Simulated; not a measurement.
A set of 12 reactions (ligand exchange), with CCSD(T)/CBS values in kJ/mol:

```json
{"reaction": "`C=C[SiH](O)S[SiH2]O` + HI → `C=C[SiH](O)I` + `O[SiH2]S`", "ΔE": "-17.5"}
{"reaction": "`BC([SiH3])[SiH2]Cl` + `B[SiH2]N` → `B[SiH2]N[SiH3]` + `BC[SiH2]Cl`", "ΔE": "-36.8"}
{"reaction": "`F[BH][SnH2][SiH3]` + HCl → `[SiH3][SnH2][Cl]` + `BF`", "ΔE": "-106.7"}
{"reaction": "`[NH2][GeH2][SiH2]Cl` + `CO[SiH](O)F` → `CO[SiH](F)O[SiH2]Cl` + `[NH2][GeH3]`", "ΔE": "-109.3"}
{"reaction": "`[CH3][In]([NH2])[CH2]F` + H₂Te → `[CH3][In]([NH2])[TeH]` + `CF`", "ΔE": "-175.3"}
{"reaction": "`O=CC[SiH3]` + `N[SiH](N)N` → `N[SiH](N)N[SiH3]` + `CC=O`", "ΔE": "-61.1"}
{"reaction": "`[AlH2][AlH][SeH]` + `NBO` → `OB[NH][AlH2]` + `[AlH2][SeH]`", "ΔE": "-80.7"}
{"reaction": "`[SiH3][CH2][GeH2][SH]` + HCl → `[SH][GeH2][Cl]` + `C[SiH3]`", "ΔE": "-75.5"}
{"reaction": "`CBP` + `N=C(O)O` → `OC(O)=NP` + `BC`", "ΔE": "45.9"}
{"reaction": "`[CH3][SnH2][SeH]` + `N=C=O` → `[CH3][SnH2][N]=C=O` + H₂Se", "ΔE": "27.7"}
{"reaction": "`BC([SiH3])[SiH2]Cl` + `N=C[O][AlH2]` → `[AlH2][O]/C=N\\[SiH3]` + `BC[SiH2]Cl`", "ΔE": "-26.2"}
{"reaction": "`O[Si]1(F)CO1` + H–F → `F[Si]1(F)CO1` + H₂O", "ΔE": "-28.5"}
```

Calculated with an electronic-structure code (gas phase, PBE0-D4/def2-TZVP geometries, no zero-point term in ΔE). CBS: MP2 limit from def2 TZ/QZ plus the TZ coupled-cluster correction, frozen cores. This one scheme is used for every species. DFT in def2-TZVPP. B3LYP here is the variant with VWN-RPA as its local correlation; programs differ in this. Elements past krypton have def2 core potentials. For Ge, I, In, Se, Sn, Te outer-core shells are correlated without core-valence functions, which leaves a few kJ/mol of doubt a bond. Scalar relativity is left out up to krypton. One conformer a species, not always the lowest.

Give the mean, mean absolute and largest difference (level minus CCSD(T)/CBS, kJ/mol) for: PBE-D4, r2SCAN-D4, B3LYP-D4, ωB97M-V, PBE, r2SCAN, B3LYP, SCS-MP2/def2-TZVPP, CCSD/def2-TZVPP, CCSD(T)/def2-TZVPP, HF/def2-QZVPP, SCS-MP2/def2-QZVPP, MP2/CBS(def2), CCSD/CBS(def2). (Best estimate.)

The program gave:
| level | mean | mean absolute | largest |
| --- | --- | --- | --- |
| PBE-D4 | 7.7 | 8.9 | 22.1 |
| r2SCAN-D4 | 0.5 | 3.3 | -11.7 |
| B3LYP-D4 | -1.9 | 4.1 | -10.6 |
| ωB97M-V | -0.9 | 3.6 | 12.1 |
| PBE | 6.7 | 9.6 | 24.8 |
| r2SCAN | 0.2 | 3.6 | -13.7 |
| B3LYP | -3.6 | 6.5 | -20.6 |
| SCS-MP2/def2-TZVPP | -4.6 | 5.0 | -10.2 |
| CCSD/def2-TZVPP | -0.6 | 3.3 | -9.5 |
| CCSD(T)/def2-TZVPP | 1.1 | 2.9 | 9.6 |
| HF/def2-QZVPP | -16.7 | 16.7 | -28.9 |
| SCS-MP2/def2-QZVPP | -5.6 | 5.6 | -9.2 |
| MP2/CBS(def2) | -3.3 | 4.2 | -12.4 |
| CCSD/CBS(def2) | -1.7 | 1.8 | -3.3 |

The largest T1 diagnostic in the set is 0.018, for `N=C=O` (customary mark 0.02).

CCSD(T)/CBS is a level of theory with its own doubt, and the functionals carry their triple-zeta basis error, so these figures describe this set and don't rank the functionals.

Wall-clock times of runs on species here (2 to 15 atoms): PBE-D4/def2-TZVPP single point (45 runs), 0.2 to 12 s each on 2 to 4 threads, plus one NVIDIA H100 GPU for 2 of the runs; r2SCAN-D4/def2-TZVPP single point (45 runs), 0.45 to 16 s each on 2 to 4 threads, plus one NVIDIA H100 GPU for 2 of the runs; MP2/def2-QZVPP single point (32 runs), 3.3 to 84 s each on 2 to 4 threads, plus one NVIDIA H100 GPU for 4 of the runs; PBE0-D4/def2-TZVP vibrational analysis (37 runs), 0.8 s to 3.4 min each on 2 to 4 threads, plus one NVIDIA H100 GPU for 2 of the runs. They ran on various AMD EPYC, Arm Neoverse and Intel Xeon processors (where recorded). Some hosts and some GPUs were shared with other jobs. The program was a development build.
